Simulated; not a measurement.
Results of a calculation; reference values are marked as such.
Question: These are the eigenvalues of the occupied orbitals of an atom or ion with whole-number occupations (eV). Level of theory: scalar-relativistic Kohn-Sham, SCAN, spin-unpolarised, spherical densities, finite nucleus; meta-GGA in the generalised Kohn-Sham scheme; Fermi nuclear charge, rms radius of each element as measured or else 0.836 A^(1/3) + 0.57 fm (a radial shooting solver on a logarithmic mesh with Libxc functionals).

orbital  eigenvalue
1s        -93343.17
2s        -16899.91
2p        -14419.44
3s        -4137.326
3p        -3427.466
3d        -2722.795
4s        -986.8890
4p        -752.5012
4d        -487.0264
4f        -197.4128
5s        -187.4309
5p        -119.3982
5d         -42.0400
6s         -20.5520
6p          -7.5364

Which element is it, and in what charge state? The configuration may be excited.

Answer: Z = 84, polonium, charge 0: Po in [Xe] 4f13 5d10 6s1 6p6. The list shows which subshells hold electrons but not how many an open one holds; the 1s level, -3430.3 hartree, gives Z - s = 82.8 by -(Z - s)^2/2, which with screening and relativity narrows Z to a few neighbours, and the depths of the outer levels then fix element, charge and occupations together.

Timing: the run behind this took 0.16 s of wall time on one thread (processor not recorded).
